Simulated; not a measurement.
Reaction (germylene formation by 1,1-elimination): `C[Se][GeH2][OH]` → `[OH][GeH]` + `C[SeH]`

Isolated molecules relaxed with PBE0-D4/def2-TZVP; ΔE leaves out vibrations. CCSD(T)/CBS is the MP2 limit (def2-TZVPP, def2-QZVPP) plus CCSD(T) − MP2 in def2-TZVPP, frozen cores. DFT in def2-TZVPP. B3LYP here is the variant with VWN-RPA as its local correlation; programs differ in this. For Ge, Se outer-core shells are correlated without core-valence functions, which leaves a few kJ/mol of doubt a bond. Scalar relativity is left out up to krypton. Each species was taken in one conformer, which may not be the lowest.

```csv
species,B3LYP energy (Eh)
`C[Se][GeH2][OH]`,-4595.68096
`[OH][GeH]`,-2153.51051
`C[SeH]`,-2442.11820
```

Task: Work out ΔE.

Result: ΔE = (-2153.51051) + (-2442.11820) − (-4595.68096) = 0.05225 Eh = +32.8 kcal/mol. CCSD(T)/CBS gives +40.5 kcal/mol.

Largest T1 diagnostic among the species: 0.016.

From PBE to PBE0 (25 % exact exchange), in def2-TZVPP and without D4, ΔE moves by +4.1 kcal/mol. In def2-TZVPP, CCSD(T) changes the Hartree–Fock value by +4.2 kcal/mol (the triples alone add +0.7 kcal/mol) and MP2 changes it by +8.2 kcal/mol.

Wall-clock times of runs on species here (4 to 10 atoms): PBE0-D4/def2-TZVPP single point (3 runs), 1.1 to 3.5 s each on 2 to 4 threads; PBE0-D4/def2-TZVP vibrational analysis (2 runs), 14 to 43 s each on 2 threads. They ran on AMD EPYC 7R13 or Arm Neoverse V2 (where recorded). Some hosts were shared, and the program was a development build.
